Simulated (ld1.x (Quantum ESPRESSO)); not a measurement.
# Building the PAW potential for Zn (Z = 30) (PBE, scalar-relativistic).

The input file (ld1.x (Quantum ESPRESSO) 7.5):

```
&input
   title='Zn', zed=30., rel=1, dft='PBE', iswitch=3,
   config='[Ar] 3d10 4s0 4p0',
   nld=3, rlderiv=1.90, eminld=-13.0, emaxld=5.0, deld=0.04
 /
 &inputp
   pseudotype=3, lpaw=.true., tm=.true., lloc=-2, rcloc=1.70,
   nlcc=.true., new_core_ps=.true., rcore=0.55,
   which_augfun='BESSEL', rmatch_augfun=0.65,
   file_pseudopw='Zn.UPF', file_wfcaegen='ae.wfc', file_wfcncgen='nc.wfc', file_beta='beta', file_chi='chi', file_wfcusgen='us.wfc'
 /
6
3S  1  0   2.00   0.00  0.90  1.00  0.0
4S  2  0   0.00   0.00  0.90  1.00  0.0
3P  2  1   6.00   0.00  1.10  1.30  0.0
4P  3  1   0.00   0.00  1.10  1.30  0.0
3D  3  2  10.00   0.00  1.65  1.75  0.0
3D  3  2   0.00  -0.50  1.65  1.75  0.0
 &test
   configts(1)='3s2 3p6 3d10 4s0 4p0'
 /
```

Command:

```bash
ld1.x < Zn.in > Zn.out
```

Resulting log (shortened: banner, matrices, multipoles, cross overlaps and the repeated all-electron block are left out):

```
Program LD1 v.7.5
     --------------------------- All-electron run ----------------------------

     Zn
     scalar relativistic calculation

     atomic number is 30.00
     dft =PBE   lsd =0 sic =0 latt =0  beta=0.20 tr2=1.0E-14
     Exchange-correlation= PBE
                           (   1   4   3   4   0   0   0)
     mesh =1201 r(mesh) =  99.36527 a.u. xmin = -7.00 dx = 0.01250
     1 Ry =  13.60569312 eV, c = 137.03599908

     n l     nl                  e(Ry)          e(Ha)          e(eV)
     1 0     1S 1( 2.00)      -701.6752      -350.8376     -9546.7768
     2 0     2S 1( 2.00)       -86.6442       -43.3221     -1178.8539
     2 1     2P 1( 6.00)       -75.3062       -37.6531     -1024.5927
     3 0     3S 1( 2.00)       -11.0331        -5.5166      -150.1132
     3 1     3P 1( 6.00)        -7.6665        -3.8332      -104.3080
     3 2     3D 1(10.00)        -2.2679        -1.1339       -30.8560
     4 0     4S 1( 0.00)        -1.6926        -0.8463       -23.0292
     4 1     4P 1( 0.00)        -1.1508        -0.5754       -15.6578

     final scf error:  5.9E-15 reached in  30 iterations

     Etot =   -3589.958585 Ry,   -1794.979293 Ha,  -48843.874834 eV

     Ekin =    3647.173216 Ry,    1823.586608 Ha,   49622.319549 eV
     Encl =   -8608.324907 Ry,   -4304.162454 Ha, -117122.226993 eV
     Eh   =    1513.352001 Ry,     756.676000 Ha,   20590.202907 eV
     Exc  =    -142.158895 Ry,     -71.079447 Ha,   -1934.170296 eV

     normalization and overlap integrals

     s(1S/1S) =  1.000000  <r> =   0.0503  <r2> =    0.0034  r(max) =   0.0329
     s(2S/2S) =  1.000000  <r> =   0.2262  <r2> =    0.0604  r(max) =   0.1894
     s(2P/2P) =  1.000000  <r> =   0.1983  <r2> =    0.0482  r(max) =   0.1513
     s(3S/3S) =  1.000000  <r> =   0.6817  <r2> =    0.5371  r(max) =   0.5908
     s(3P/3P) =  1.000000  <r> =   0.7139  <r2> =    0.6021  r(max) =   0.5908
     s(3D/3D) =  1.000000  <r> =   0.8803  <r2> =    1.0203  r(max) =   0.5691
     s(4S/4S) =  1.000000  <r> =   2.2177  <r2> =    5.5983  r(max) =   1.8895
     s(4P/4P) =  1.000000  <r> =   2.6963  <r2> =    8.3110  r(max) =   2.3078

     ------------------------ End of All-electron run ------------------------

     --------------------- Generating PAW atomic setup --------------------

      Generating local potential from pseudized AE potential:
      Matching radius rcloc =   1.7000
      Enforcing V''(0)=0 (lloc=-2)

      Local pseudo, rcloc= 1.688 Estimated cut-off energy=    10.87 Ry

      Computing core charge for nlcc:

       r > 0.56 : true rho core
      Core charge pseudized with two Bessel functions
      Integrated core pseudo-charge :   1.51
      Wfc-us  3S rcutus= 0.999  Estimated cut-off energy=    52.60 Ry
      Wfc-us  4S rcutus= 0.999  Estimated cut-off energy=   102.76 Ry
      Wfc-us  3P rcutus= 1.315  Estimated cut-off energy=    49.53 Ry
      Wfc-us  4P rcutus= 1.315  Estimated cut-off energy=    94.23 Ry
      Wfc-us  3D rcutus= 1.731  Estimated cut-off energy=    39.67 Ry
      Wfc-us  3D rcutus= 1.731  Estimated cut-off energy=    72.01 Ry

     Required augmentation: BESSEL   radius:    0.650000
     Suggested rho cutoff for augmentation: 232.85 Ry

     Estimated PAW energy = -547.779865 Ryd

     ------------------- End of pseudopotential generation -------------------

     Computing logarithmic derivative in   1.90137
     Computing logarithmic derivative in   1.90137
     Computing the partial wave expansion
     R is outside the sphere for l=    0 j= 0.00
     R is outside the sphere for l=    0 j= 0.00
     R is outside the sphere for l=    1 j= 0.00
     R is outside the sphere for l=    1 j= 0.00
     R is outside the sphere for l=    2 j= 0.00
     R is outside the sphere for l=    2 j= 0.00

     ---------------------- Testing the pseudopotential ----------------------

     Zn
     scalar relativistic calculation

     atomic number is 30.00   valence charge is 20.00
     dft = SLA  PW   PBX  PBC   lsd =0 sic =0 latt =0  beta=0.20 tr2=1.0E-14
     mesh =1201 r(mesh) =  99.36527 xmin = -7.00 dx = 0.01250

     n l     nl             e AE (Ry)        e PS (Ry)    De AE-PS (Ry)
     1 0     3S   1( 2.00)      -11.03312      -11.03312        0.00000
     2 1     3P   1( 6.00)       -7.66650       -7.66650       -0.00000
     3 2     3D   1(10.00)       -2.26787       -2.26787        0.00000
     2 0     4S   1( 0.00)       -1.69262       -1.69262        0.00000
     3 1     4P   1( 0.00)       -1.15083       -1.15083       -0.00000

     eps = 2.1E-15  iter =  4

     Etot =   -3589.958585 Ry,   -1794.979293 Ha,  -48843.874834 eV
     Etotps =  -547.779837 Ry,    -273.889919 Ha,   -7452.924366 eV

     Ekin =     500.231348 Ry,     250.115674 Ha,    6805.994209 eV
     Encl =   -1279.532075 Ry,    -639.766038 Ha,  -17408.920755 eV
     Ehrt =     373.679786 Ry,     186.839893 Ha,    5084.172501 eV
     Ecxc =    -142.158897 Ry,     -71.079448 Ha,   -1934.170322 eV
     (Ecc =      -4.196021 Ry,      -2.098011 Ha,     -57.089777 eV)

     ---------------------- End of pseudopotential test ----------------------
```

Generation and configuration tests took about 1.7 s on one core of a shared server CPU.

Transferability test of the new file with ld1.x, input:

```
&input
   title='Zn', zed=30., rel=1, dft='PBE', iswitch=2,
   config='[Ar] 3d10 4s0 4p0'
 /
 &test
   file_pseudo='Zn.UPF', nconf=8,
   configts(1)='3s2 3p6 3d10 4s0 4p0',
   configts(2)='3s2 3p6 3d10 4s2 4p0',
   configts(3)='3s2 3p6 3d10 4s1 4p0',
   configts(4)='3s2 3p6 3d9 4s0 4p0',
   configts(5)='3s2 3p6 3d8 4s0 4p0',
   configts(6)='3s2 3p6 3d10 4s0 4p2',
   configts(7)='3s2 3p6 3d9 4s2 4p1',
   configts(8)='3s2 3p6 3d10 4s1 4p1'
 /
```

```bash
ld1.x < Zn.test.in > Zn.test.out
```

Pseudopotential blocks of its output, shortened (energy terms left out; the distinct warnings before each block abridged to one line each):

```
     ---------------------- Testing the pseudopotential ----------------------

     n l     nl             e AE (Ry)        e PS (Ry)    De AE-PS (Ry)
     1 0     3S   1( 2.00)      -11.03312      -11.03312        0.00000
     2 1     3P   1( 6.00)       -7.66650       -7.66650       -0.00000
     3 2     3D   1(10.00)       -2.26787       -2.26787        0.00000
     2 0     4S   1( 0.00)       -1.69262       -1.69262        0.00000
     3 1     4P   1( 0.00)       -1.15083       -1.15083       -0.00000

     eps = 2.1E-15  iter =  4

     Etot =   -3589.958585 Ry,   -1794.979293 Ha,  -48843.874834 eV
     Etotps =  -547.779837 Ry,    -273.889919 Ha,   -7452.924366 eV

     ---------------------- End of pseudopotential test ----------------------

          ---------------------- Testing the pseudopotential ----------------------

     n l     nl             e AE (Ry)        e PS (Ry)    De AE-PS (Ry)
     1 0     3S   1( 2.00)       -9.49837       -9.49898        0.00061
     2 1     3P   1( 6.00)       -6.12995       -6.12955       -0.00040
     3 2     3D   1(10.00)       -0.74529       -0.74444       -0.00084
     2 0     4S   1( 2.00)       -0.43941       -0.43942        0.00002
     3 1     4P   1( 0.00)       -0.08200       -0.08211        0.00011

     eps = 6.0E-15  iter = 16

     Etot =   -3592.040867 Ry,   -1796.020433 Ha,  -48872.205716 eV
     Etotps =  -549.862312 Ry,    -274.931156 Ha,   -7481.257880 eV
     dEtot_ae =      -2.082281 Ry
     dEtot_ps =      -2.082475 Ry,   Delta E=       0.000193 Ry

     ---------------------- End of pseudopotential test ----------------------

          Warning: n=1, l=0 expected 0 nodes, found 1
     ---------------------- Testing the pseudopotential ----------------------

     n l     nl             e AE (Ry)        e PS (Ry)    De AE-PS (Ry)
     1 0     3S   1( 2.00)      -10.20896      -10.20929        0.00033
     2 1     3P   1( 6.00)       -6.84159       -6.84139       -0.00020
     3 2     3D   1(10.00)       -1.45234       -1.45192       -0.00042
     2 0     4S   1( 1.00)       -1.02881       -1.02879       -0.00001
     3 1     4P   1( 0.00)       -0.57164       -0.57174        0.00010

     eps = 6.2E-16  iter = 13

     Etot =   -3591.314101 Ry,   -1795.657050 Ha,  -48862.317563 eV
     Etotps =  -549.135472 Ry,    -274.567736 Ha,   -7471.368717 eV
     dEtot_ae =      -1.355516 Ry
     dEtot_ps =      -1.355635 Ry,   Delta E=       0.000119 Ry

     ---------------------- End of pseudopotential test ----------------------
```

The test run then stopped with an error in new_paw_hamiltonian: “negative rho”.
